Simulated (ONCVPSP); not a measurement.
**Building the ONCV potential for polonium (LDA (Perdew-Wang 92), non-relativistic).**

Input for ONCVPSP 4.0.1:

```
# ATOM AND REFERENCE CONFIGURATION
# atsym  z   nc   nv     iexc    psfile
  Po 84.00   12    3  -001012      upf
#
#   n    l    f
    1    0    2.00
    2    0    2.00
    2    1    6.00
    3    0    2.00
    3    1    6.00
    3    2   10.00
    4    0    2.00
    4    1    6.00
    4    2   10.00
    4    3   14.00
    5    0    2.00
    5    1    6.00
    5    2   10.00
    6    0    2.00
    6    1    4.00
#
# PSEUDOPOTENTIAL AND OPTIMIZATION
# lmax
    2
#
#   l,   rc,      ep,       ncon, nbas, qcut
    0    2.15    0.00    4    7    2.40
    1    2.00    0.00    3    8    3.60
    2    1.70    0.00    4    8    8.10
#
# LOCAL POTENTIAL
# lloc, lpopt,  rc(5),   dvloc0
    4    4    1.50    3.00
#
# VANDERBILT-KLEINMAN-BYLANDER PROJECTORs
# l, nproj, debl
    0    1    2.00
    1    2    3.00
    2    2    2.00
#
# MODEL CORE CHARGE
# icmod, fcfact, rcfact
    3    2.50    1.25
#
# LOG DERIVATIVE ANALYSIS
# epsh1, epsh2, depsh
   -3.00    5.00    0.02
#
# OUTPUT GRID
# rlmax, drl
    6.00    0.01
#
# TEST CONFIGURATIONS
# ncnf
    4
# nvcnf
#   n    l    f
    3
    5    2   10.00
    6    0    2.00
    6    1    3.00
#
    3
    5    2   10.00
    6    0    2.00
    6    1    2.00
#
    3
    5    2   10.00
    6    0    2.00
    6    1    1.00
#
    3
    5    2   10.00
    6    0    0.00
    6    1    6.00
#
```

Command:

```bash
oncvpspnr.x < Po.dat > Po.out
```

Output (shortened: citation, most of the input echo, consistency checks and plot data are left out):

```
ONCVPSP  (Optimized Norm-Conservinng Vanderbilt PSeudopotential)
scalar-relativistic version 4.0.1

#   n    l    f        energy (Ha)
    1    0    2.00    -3.0509850E+03
    2    0    2.00    -5.1727547E+02
    2    1    6.00    -4.9877197E+02
    3    0    2.00    -1.2478351E+02
    3    1    6.00    -1.1589831E+02
    3    2   10.00    -9.9256008E+01
    4    0    2.00    -2.8422366E+01
    4    1    6.00    -2.4481187E+01
    4    2   10.00    -1.7173156E+01
    4    3   14.00    -7.2063446E+00
    5    0    2.00    -5.0272484E+00
    5    1    6.00    -3.6551901E+00
    5    2   10.00    -1.3862807E+00
    6    0    2.00    -4.9347551E-01
    6    1    4.00    -2.1788305E-01

Reference configufation results
  iterations    21
  all-electron total energy (Ha)   -2.06712135D+04

Begin loop to  construct optimized pseudo wave functions
and semi-local pseudopoentials for all angular momenta

Calculating optimized projector #   1

 for l=   0

    Fraction of norm inside rc  0.461517
    Optimizing pswf for qcut=   2.41 a_B^-1,  ecut=   2.89 Ha
    Residual kinetic energy error=  3.30D-02 Ha

    Energy error per electron        Cutoff
         Ha          eV             Ha
         0.01000     0.27211        6.97
         0.00100     0.02721       21.62
         0.00010     0.00272       26.30
         0.00001     0.00027       33.26

   Wellstate for l =  1  n =  8
     eigenvalue =   2.7821
     asymptotic potential =   3.2821
     half-point radius =  3.7506

Calculating optimized projector #   1

 for l=   1

    Fraction of norm inside rc  0.198120
    Optimizing pswf for qcut=   3.61 a_B^-1,  ecut=   6.50 Ha
    Residual kinetic energy error=  4.79D-04 Ha

    Energy error per electron        Cutoff
         Ha          eV             Ha
         0.01000     0.27211        3.29
         0.00100     0.02721        5.84
         0.00010     0.00272       11.83
         0.00001     0.00027       35.43

Calculating optimized projector #   2

 for l=   1

    Fraction of norm inside rc  0.122713
    Optimizing pswf for qcut=   3.61 a_B^-1,  ecut=   6.50 Ha
    Residual kinetic energy error=  3.29D-02 Ha

    Energy error per electron        Cutoff
         Ha          eV             Ha
         0.01000     0.27211        7.85
         0.00100     0.02721       33.85
         0.00010     0.00272       88.88

   Wellstate for l =  2  n =  6
     eigenvalue =   0.6137
     asymptotic potential =   1.1137
     half-point radius =  3.0947

Calculating optimized projector #   1

 for l=   2

    Fraction of norm inside rc  0.893455
    Optimizing pswf for qcut=   8.11 a_B^-1,  ecut=  32.86 Ha
    Residual kinetic energy error=  1.61D-05 Ha

    Energy error per electron        Cutoff
         Ha          eV             Ha
         0.01000     0.27211       21.72
         0.00100     0.02721       26.30
         0.00010     0.00272       30.06
         0.00001     0.00027       37.56

Calculating optimized projector #   2

 for l=   2

    Fraction of norm inside rc  0.104716
    Optimizing pswf for qcut=   8.11 a_B^-1,  ecut=  32.86 Ha
    Residual kinetic energy error=  1.01D-05 Ha

    Energy error per electron        Cutoff
         Ha          eV             Ha
         0.01000     0.27211       19.71
         0.00100     0.02721       25.09
         0.00010     0.00272       29.38
         0.00001     0.00027       33.53

Construct Vanderbilt / Kleinmman-Bylander projectors

B matrix Hermiticity error, ll=   1
   1   2    2.1671E-07

  Orthonormal projector coefficients  5.0822E+00  9.4909E-01

B matrix Hermiticity error, ll=   2
   1   2   -6.2589E-10

  Orthonormal projector coefficients -4.8926E+00 -1.1758E+00

Model core correction analysis
  based on d2Exc/dn_idn_j

d2excae - all-electron derivatives

   -1.982493D-02   -6.049931D-03   -3.412235D-03
   -6.049767D-03   -1.933573D-02   -1.669612D-02
   -3.412174D-03   -1.669598D-02   -1.762121D-02

d2excps - pseudofunction derivatives with no core correction

   -3.369115D-02   -8.100152D-03   -4.294220D-03
   -8.100072D-03   -2.012160D-02   -1.728956D-02
   -4.294207D-03   -1.728946D-02   -1.801346D-02

rms 2nd derivative error    4.757576E-03

rmatch, rhocmatch    1.0042   11.5571

Teter function model core charge with specified parameters

d2excps - pseudofunction derivatives with core correction

   -2.768395D-02   -7.603404D-03   -4.125568D-03
   -7.603272D-03   -2.003781D-02   -1.725242D-02
   -4.125535D-03   -1.725231D-02   -1.799532D-02

rms 2nd derivative error    2.766073E-03

Pseudoatom total energy  -83.255880

Diagnostic tests using Vanderbilt-Kleinman-Bylander pseudopotentials
  1 or more projectors used as specified by nproj input data

   l    rcore       rmatch      e in        delta e   norm test  slope test

   0   2.1595808   2.2251504  -0.4934755   0.0000000   1.0000000   1.0000001

   1   2.0099890   2.0710167  -0.2178830  -0.0000138   0.9999455   1.0001168
   1   2.0099890   2.0710167   2.7821169   0.0000502   1.0002504   1.0002504

   2   1.7000051   1.7516210  -1.3862807  -0.0000001   0.9999999   0.9999999
   2   1.7000051   1.7516210   0.6137193  -0.0000000   1.0000000   1.0000000

 Testing for bound ghosts
   n   l    E NL Schr. Eq   E Basis Diag.   E Cutoff

   1   0       -0.493476       -0.492708     26.89

   2   1       -0.217897       -0.207690     74.26

   3   2       -1.386281       -1.386267    119.76

 Testing for highly-localized positive-energy ghosts
       l    <radius>/rc     E Basis Diag.   E Cutoff

       0        0.330899       -0.260082     26.89  WARNING - GHOST(+)

Test configuration 0

   n   l     f        eae           eps        diff
   1   0  2.0000-3050.98502518
   2   0  2.0000 -517.27547262
   2   1  6.0000 -498.77196592
   3   0  2.0000 -124.78351336
   3   1  6.0000 -115.89831146
   3   2 10.0000  -99.25600778
   4   0  2.0000  -28.42236597
   4   1  6.0000  -24.48118661
   4   2 10.0000  -17.17315571
   4   3 14.0000   -7.20634461
   5   0  2.0000   -5.02724841
   5   1  6.0000   -3.65519014
   5   2 10.0000   -1.38628069   -1.38628082   -1.28D-07
   6   0  2.0000   -0.49347551   -0.49347551    0.00D+00
   6   1  4.0000   -0.21788305   -0.21789680   -1.38D-05

    Total energies and differences
      AE_ref= -2.06712135D+04  AE_tst= -2.06712135D+04  dif=  0.00D+00
      PS_ref= -8.32558802D+01  PS_tst= -8.32558802D+01  dif=  1.26D-12
      PSP excitation error= -1.26D-12

Test configuration 1

   n   l     f        eae           eps        diff
   1   0  2.0000-3051.29796822
   2   0  2.0000 -517.58746807
   2   1  6.0000 -499.08409934
   3   0  2.0000 -125.09519429
   3   1  6.0000 -116.21002402
   3   2 10.0000  -99.56772153
   4   0  2.0000  -28.73375055
   4   1  6.0000  -24.79256885
   4   2 10.0000  -17.48451774
   4   3 14.0000   -7.51767397
   5   0  2.0000   -5.33745018
   5   1  6.0000   -3.96518488
   5   2 10.0000   -1.69498951   -1.69040154    4.59D-03
   6   0  2.0000   -0.77839104   -0.77760770    7.83D-04
   6   1  3.0000   -0.48476389   -0.48431483    4.49D-04

    Total energies and differences
      AE_ref= -2.06712135D+04  AE_tst= -2.06708649D+04  dif=  3.49D-01
      PS_ref= -8.32558802D+01  PS_tst= -8.29075245D+01  dif=  3.48D-01
      PSP excitation error=  1.66D-04

Test configuration 2

   n   l     f        eae           eps        diff
   1   0  2.0000-3051.65529587
   2   0  2.0000 -517.94306414
   2   1  6.0000 -499.43994026
   3   0  2.0000 -125.45018142
   3   1  6.0000 -116.56506993
   3   2 10.0000  -99.92277975
   4   0  2.0000  -29.08812741
   4   1  6.0000  -25.14693964
   4   2 10.0000  -17.83884981
   4   3 14.0000   -7.87194136
   5   0  2.0000   -5.68937257
   5   1  6.0000   -4.31667310
   5   2 10.0000   -2.04407835   -2.03070175    1.34D-02
   6   0  2.0000   -1.09335989   -1.09085848    2.50D-03
   6   1  2.0000   -0.78065448   -0.77883602    1.82D-03

    Total energies and differences
      AE_ref= -2.06712135D+04  AE_tst= -2.06702343D+04  dif=  9.79D-01
      PS_ref= -8.32558802D+01  PS_tst= -8.22779361D+01  dif=  9.78D-01
      PSP excitation error=  1.20D-03

Test configuration 3

   n   l     f        eae           eps        diff
   1   0  2.0000-3052.04974469
   2   0  2.0000 -518.33491573
   2   1  6.0000 -499.83215479
   3   0  2.0000 -125.84108199
   3   1  6.0000 -116.95606014
   3   2 10.0000 -100.31379835
   4   0  2.0000  -29.47804969
   4   1  6.0000  -25.53685145
   4   2 10.0000  -18.22870232
   4   3 14.0000   -8.26169271
   5   0  2.0000   -6.07536556
   5   1  6.0000   -4.70196490
   5   2 10.0000   -2.42574285   -2.39724943    2.85D-02
   6   0  2.0000   -1.43123503   -1.42545993    5.78D-03
   6   1  1.0000   -1.09875069   -1.09383695    4.91D-03

    Total energies and differences
      AE_ref= -2.06712135D+04  AE_tst= -2.06692962D+04  dif=  1.92D+00
      PS_ref= -8.32558802D+01  PS_tst= -8.13430339D+01  dif=  1.91D+00
      PSP excitation error=  4.37D-03

Test configuration 4

   n   l     f        eae           eps        diff
   1   0  2.0000-3051.06639873
   2   0  2.0000 -517.35672167
   2   1  6.0000 -498.85288775
   3   0  2.0000 -124.86567886
   3   1  6.0000 -115.98040052
   3   2 10.0000  -99.33798830
   4   0  2.0000  -28.50456981
   4   1  6.0000  -24.56335551
   4   2 10.0000  -17.25527886
   4   3 14.0000   -7.28845640
   5   0  2.0000   -5.10726132
   5   1  6.0000   -3.73454538
   5   2 10.0000   -1.46202741   -1.46573761   -3.71D-03
   6   1  6.0000   -0.25029984   -0.25018427    1.16D-04

    Total energies and differences
      AE_ref= -2.06712135D+04  AE_tst= -2.06706512D+04  dif=  5.62D-01
      PS_ref= -8.32558802D+01  PS_tst= -8.26933471D+01  dif=  5.63D-01
      PSP excitation error= -2.90D-04
```

oncvpspnr.x prints “scalar-relativistic version” in its banner although the run is non-relativistic.

Note: ghosts flagged at negative energy: s at -7.1 eV; no localised positive-energy state flagged. A true bound ghost makes a file unfit for plane-wave use.

The run took about 3.5 s on one core of a shared server CPU.
